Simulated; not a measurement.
A single point on C₄H₆OSi (`C=C1C=C([SiH3])O1`).

```yaml
crystal:
  periodic: [false, false, false]
  atoms:
    - {symbol: C, position_ang: [-1.972235, -0.888778, 1.596738]}
    - {symbol: C, position_ang: [-0.954838, -0.491561, 0.857267]}
    - {symbol: C, position_ang: [0.495695, -0.596398, 0.735342]}
    - {symbol: C, position_ang: [0.384492, 0.198093, -0.347915]}
    - {symbol: Si, position_ang: [1.447995, 0.994231, -1.651641]}
    - {symbol: O, position_ang: [-1.022208, 0.338526, -0.282987]}
    - {symbol: H, position_ang: [-2.981710, -0.581713, 1.356450]}
    - {symbol: H, position_ang: [-1.802440, -1.527430, 2.452489]}
    - {symbol: H, position_ang: [1.290637, -1.086445, 1.269609]}
    - {symbol: H, position_ang: [1.048694, 0.508134, -2.996047]}
    - {symbol: H, position_ang: [1.293361, 2.469442, -1.598242]}
    - {symbol: H, position_ang: [2.849556, 0.608899, -1.357164]}
basis:
  gaussian: {orbitals: def2-QZVPP}
correlation: {method: mp2}
```

```sh
$ dft run in.yaml --threads 4 --pin off --events-out ev --progress --plain --max-ram 10444MiB
```

Output, abridged:

```
Functional definition: HF
3214 factors; integrals over basis functions are off by at most 9.5e-4 eV
mean field evaluation 1: about -14112.2030 eV, gradient 3.8e1 eV
mean field evaluation 2: about -14112.4116 eV, gradient 3.8e1 eV
mean field evaluation 4: about -14116.5624 eV, gradient 5.4e0 eV
mean field evaluation 8: about -14116.6530 eV, gradient 4.1e-1 eV
mean field -14116.65432247 eV, -518.7774777389 hartree, gradient 8.3e-6 eV, S^2 0.000000; 0 other end points of the search recorded, 0 dependent functions left out; unrestricted orbitals would lower it
mean field evaluation 16: about -14116.6876 eV, gradient 3.3e0 eV
10 core orbitals not correlated: weight in the atoms' cores, before any rotation towards them, 1.000 or more for the frozen orbitals, at most 0.000 for the correlated occupied ones
reference -14116.65432247 eV, -518.7774777389 hartree; 16, 16 occupied and 509, 509 virtual orbitals, 3214 factors
second order -28.55873334 eV of doubles, -0.00000000 eV of singles
Total energy: -14145.21305581 eV, -519.8269918314 hartree
```

Hardware: 4 threads of an Arm Neoverse V1 on a shared host. Wall time 41 s, peak host memory 3.8 GiB.
